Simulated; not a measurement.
Fe4+, 22 electrons, occupied as [Ne] 3s2 3p5.75 3d4 4p0.25 (fractional occupations, a model configuration). Method: non-relativistic Kohn-Sham, r2SCAN, spin-polarised, spherical densities, point nucleus; open shells are filled with parallel spins first; meta-GGA in the generalised Kohn-Sham scheme; computed with a radial shooting solver on a logarithmic mesh with Libxc functionals.

Unscreened Slater integrals over Kohn-Sham orbitals (hartree). They are taken over the spin-up orbitals. Empty in this configuration: 4s.

integral      value
F0(4p,4p)   0.38807
F2(4p,4p)   0.20804
F0(4p,3d)   0.49227
F2(4p,3d)   0.12607
G1(4p,3d)  0.045856
G3(4p,3d)  0.042700
F0(4p,3p)   0.49699
F2(4p,3p)   0.11717
G0(4p,3p)  0.030610
G2(4p,3p)  0.036455
F0(4p,3s)   0.49862
G1(4p,3s)  0.035187
F0(4p,4s)   0.40779
G1(4p,4s)   0.27644
F0(3d,3d)    1.0216
F2(3d,3d)   0.49068
F4(3d,3d)   0.30906
F0(3d,3p)    1.0524
F2(3d,3p)   0.51047
G1(3d,3p)   0.62586
G3(3d,3p)   0.38618
F0(3d,3s)    1.0688
G2(3d,3s)   0.47996
F0(3d,4s)   0.53940
G2(3d,4s)  0.058918
F0(3p,3p)    1.0933
F2(3p,3p)   0.55187
F0(3p,3s)    1.1100
G1(3p,3s)   0.73858
F0(3p,4s)   0.54518
G1(3p,4s)  0.043790
F0(3s,3s)    1.1283
F0(3s,4s)   0.54730
G0(3s,4s)  0.032029
F0(4s,4s)   0.43195

Derived for the open shells (J is the average intra-shell exchange parameter used in DFT+U). 3p: J = F2/5 = 0.1104 hartree. 3d: Racah B = F2/49 - 5 F4/441 = 0.006510 hartree, C = 35 F4/441 = 0.02453 hartree, C/B = 3.77, F4/F2 = 0.630, J = (F2 + F4)/14 = 0.05712 hartree. 4p: J = F2/5 = 0.04161 hartree.

Timing: the run behind this took 0.13 s (wall time) on one thread (processor not recorded).
